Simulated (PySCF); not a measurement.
C₃H₃ (SMILES [CH]=C=C), doublet, geometry from GFN2-xTB; PBE0/6-31G, IEF-PCM(dichloromethane) (PySCF).

Input for PySCF:
```python
from pyscf import gto, scf, dft, solvent

mol = gto.Mole()
mol.atom = '''
    C     0.001404   -0.018997    0.109188
    C     0.016848   -0.227990    1.310390
    C    -0.015720    0.212717   -1.222609
    H     0.030126   -0.407665    2.343087
    H     0.899848    0.246266   -1.784816
    H    -0.945169    0.367019   -1.740084
'''
mol.basis = '6-31g'
mol.charge = 0
mol.spin = 1
mol.verbose = 4
mol.build()

mf = dft.UKS(mol)
mf.xc = 'pbe0'
mf = mf.PCM()
mf.with_solvent.method = 'IEF-PCM'
mf.with_solvent.eps = 8.93
mf.with_solvent.lebedev_order = 11
mf.kernel()
mf.analyze()
```

The log (banner, timings and long lists left out):

```
PySCF version 2.14.0

[INPUT] verbose = 4
[INPUT] num. atoms = 6
[INPUT] num. electrons = 21
[INPUT] charge = 0
[INPUT] spin (= nelec alpha-beta = 2S) = 1
[INPUT] symmetry False subgroup None
[INPUT] Mole.unit = angstrom
[INPUT] Symbol           X                Y                Z      unit          X                Y                Z       unit  Magmom
[...]
nuclear repulsion = 53.8286038508703
number of shells = 21
number of NR pGTOs = 78
number of NR cGTOs = 33
basis = 6-31g
ecp = {}

******** <class 'pyscf.solvent._attach_solvent.PCMUKS'> ********
method = PCMUKS
initial guess = minao
damping factor = 0
level_shift factor = 0
DIIS = <class 'pyscf.scf.diis.CDIIS'>
diis_start_cycle = 1
diis_space = 8
diis_damp = 0
SCF conv_tol = 1e-09
SCF conv_tol_grad = None
SCF max_cycles = 50
direct_scf = True
direct_scf_tol = 1e-13
number electrons alpha = 11  beta = 10
XC library pyscf.dft.libxc version 7.1.2
    S. Lehtola, C. Steigemann, M. J. T. Oliveira, and M. A. L. Marques,  SoftwareX 7, 1–5 (2018)
XC functionals = pbe0
    C. Adamo and V. Barone,  J. Chem. Phys. 110, 6158 (1999)
    M. Ernzerhof and G. E. Scuseria,  J. Chem. Phys. 110, 5029 (1999)
radial grids:
    Treutler-Ahlrichs [JCP 102, 346 (1995); DOI:10.1063/1.469408] (M4) radial grids

becke partition: Becke, JCP 88, 2547 (1988); DOI:10.1063/1.454033
pruning grids: <function nwchem_prune>
grids dens level: 3
symmetrized grids: False
atomic radii adjust function: <function treutler_atomic_radii_adjust>
small_rho_cutoff = 0
******** <class 'pyscf.solvent.pcm.PCM'> (In testing) ********

WARN: PCM is an experimental feature. It is still in testing.
Features and APIs may be changed in the future.

lebedev_order = 11 (50 grids per sphere)
eps = 8.93
frozen = False
Set gradient conv threshold to 3.16228e-05
tot grids = 71784
PCM E_diel = -0.000183488748041855
Solvent Energy = -0.000183488748041855
init E= -116.145167405821

PCM E_diel = -0.00522237287073194
Solvent Energy = -0.00522237287073194
cycle= 1 E= -115.81260380505  delta_E= 0.333  |g|= 0.147  |ddm|= 1.83
PCM E_diel = -0.00251804357995355
Solvent Energy = -0.00251804357995355
cycle= 2 E= -115.822334572324  delta_E= -0.00973  |g|= 0.101  |ddm|= 0.351
PCM E_diel = -0.00364906087742794
Solvent Energy = -0.00364906087742794
cycle= 3 E= -115.828884241198  delta_E= -0.00655  |g|= 0.0176  |ddm|= 0.132
PCM E_diel = -0.00352493140080614
Solvent Energy = -0.00352493140080614
cycle= 4 E= -115.829209412338  delta_E= -0.000325  |g|= 0.0133  |ddm|= 0.037
[...]
converged SCF energy = -115.829421945648  <S^2> = 0.77843781  2S+1 = 2.0282385
Total Energy =                        -115.829421945648136
[...]
Two-electron Coulomb Energy =          108.581053918863475
DFT Exchange-Correlation Energy =      -17.178100521258273
**** MO energy ****
                             alpha | beta                alpha | beta
[...]
To work with the spin densities directly, `use mulliken_meta_spin()` only printing them here.

 ** Mulliken spin pop alpha/beta on meta-lowdin orthogonal AOs **
 ** Mulliken Spin Density (per AO)  **
spin_pop of  0 C 1s        0.00000
spin_pop of  0 C 2s       -0.02184
spin_pop of  0 C 3s        0.00034
spin_pop of  0 C 2px      -0.05542
spin_pop of  0 C 2py      -0.14264
spin_pop of  0 C 2pz      -0.01892
spin_pop of  0 C 3px       0.00006
spin_pop of  0 C 3py       0.00043
spin_pop of  0 C 3pz      -0.00011
spin_pop of  1 C 1s       -0.00001
spin_pop of  1 C 2s        0.02574
spin_pop of  1 C 3s       -0.00045
spin_pop of  1 C 2px       0.06128
spin_pop of  1 C 2py       0.44130
spin_pop of  1 C 2pz       0.02294
spin_pop of  1 C 3px       0.00002
spin_pop of  1 C 3py       0.00164
spin_pop of  1 C 3pz      -0.00017
spin_pop of  2 C 1s       -0.00001
spin_pop of  2 C 2s        0.03389
spin_pop of  2 C 3s       -0.00078
spin_pop of  2 C 2px       0.02239
spin_pop of  2 C 2py       0.66178
spin_pop of  2 C 2pz       0.03725
spin_pop of  2 C 3px      -0.00028
spin_pop of  2 C 3py       0.00431
spin_pop of  2 C 3pz       0.00006
spin_pop of  3 H 1s       -0.02005
spin_pop of  3 H 2s       -0.00005
spin_pop of  4 H 1s       -0.02660
spin_pop of  4 H 2s        0.00022
spin_pop of  5 H 1s       -0.02660
spin_pop of  5 H 2s        0.00022
 ** Mulliken Spin Density (per atom)  **
spin density of  0 C =     -0.23809
spin density of  1 C =      0.55231
spin density of  2 C =      0.75863
spin density of  3 H =     -0.02010
spin density of  4 H =     -0.02637
spin density of  5 H =     -0.02637
 ** Mulliken pop alpha/beta on meta-lowdin orthogonal AOs **
 ** Mulliken pop       alpha | beta **
[...]
In total            11.00000 | 10.00000
 ** Mulliken atomic charges   ( Nelec_alpha | Nelec_beta ) **
charge of  0C =     -0.02542  (     2.89367      3.13176 )
charge of  1C =     -0.20393  (     3.37812      2.82581 )
charge of  2C =     -0.25844  (     3.50853      2.74991 )
charge of  3H =      0.18569  (     0.39711      0.41720 )
charge of  4H =      0.15106  (     0.41128      0.43766 )
charge of  5H =      0.15105  (     0.41129      0.43766 )
Dipole moment(X, Y, Z, Debye): -0.00188,  0.02425, -0.14028
```
